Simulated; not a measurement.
The numbers below are computed, except where a source is named.
All-electron atom: the flerovium ion Fl24+ in [Rn] 5f4 (not the ground configuration).

Level of theory: scalar-relativistic Kohn-Sham, PBE, spin-polarised, spherical densities, point nucleus; open shells are filled with parallel spins first (spin-orbit coupling, left out, can overturn this in heavy ions) (a radial shooting solver on a logarithmic mesh with Libxc functionals).

Energy parts (eV):
| part | energy |
|---|---|
| total | -1338874.60 |
| kinetic | 1850606.59 |
| electron-nucleus | -3584719.63 |
| Hartree | 413778.46 |
| exchange-correlation | -18540.02 |

Orbitals (lengths in bohr, moments of r in powers of bohr; r(90%) holds 90 % of the orbital's charge):
| orbital | occ. | eigenvalue (eV) | r(90%) |
|---|---|---|---|
| 1s down | 1 | -204548.9 | 0.0180 |
| 1s up | 1 | -204548.9 | 0.0180 |
| 2s up | 1 | -42565.82 | 0.0626 |
| 2s down | 1 | -42565.76 | 0.0626 |
| 2p up | 3 | -31360.29 | 0.0669 |
| 2p down | 3 | -31360.21 | 0.0669 |
| 3s up | 1 | -11921.74 | 0.153 |
| 3s down | 1 | -11920.26 | 0.153 |
| 3p up | 3 | -8948.049 | 0.172 |
| 3p down | 3 | -8946.324 | 0.172 |
| 3d up | 5 | -7281.017 | 0.164 |
| 3d down | 5 | -7279.605 | 0.164 |
| 4s up | 1 | -3882.278 | 0.315 |
| 4s down | 1 | -3881.279 | 0.315 |
| 4p up | 3 | -2921.013 | 0.360 |
| 4p down | 3 | -2920.229 | 0.360 |
| 4d up | 5 | -2286.254 | 0.380 |
| 4d down | 5 | -2285.337 | 0.380 |
| 4f up | 7 | -1709.651 | 0.370 |
| 4f down | 7 | -1708.186 | 0.370 |
| 5s up | 1 | -1465.792 | 0.600 |
| 5s down | 1 | -1461.730 | 0.600 |
| 5p up | 3 | -1134.853 | 0.695 |
| 5p down | 3 | -1129.887 | 0.695 |
| 5d up | 5 | -891.2754 | 0.771 |
| 5d down | 5 | -886.1625 | 0.772 |
| 6s up | 1 | -686.5588 | 1.07 |
| 6s down | 1 | -683.4064 | 1.08 |
| 5f up | 4 | -665.1679 | 0.858 |
| 5f down | 0 | -660.2162 | 0.861 |
| 6p up | 3 | -563.3779 | 1.24 |
| 6p down | 3 | -561.3116 | 1.24 |
| 6d up | 0 | -464.7351 | 1.39 |
| 6d down | 0 | -463.2559 | 1.40 |
| 7s up | 0 | -398.9793 | 1.74 |
| 7s down | 0 | -397.9508 | 1.75 |
| 7p up | 0 | -342.4502 | 1.97 |
| 7p down | 0 | -341.6503 | 1.97 |

The highest occupied level is 6p down at -561.31 eV. The configuration is held as typed, so some empty levels lie below it. Summed over all electrons, <r^2> = 16.18 bohr^2, which gives a Langevin (diamagnetic) susceptibility term of -12.8 x 10^-6 cm^3/mol. The density falls to 0.001 e/bohr^3 at r = 1.87 bohr. Spin moment in Bohr magnetons: 4.

Cost: the calculation behind this took 0.45 s on one thread (processor not recorded).
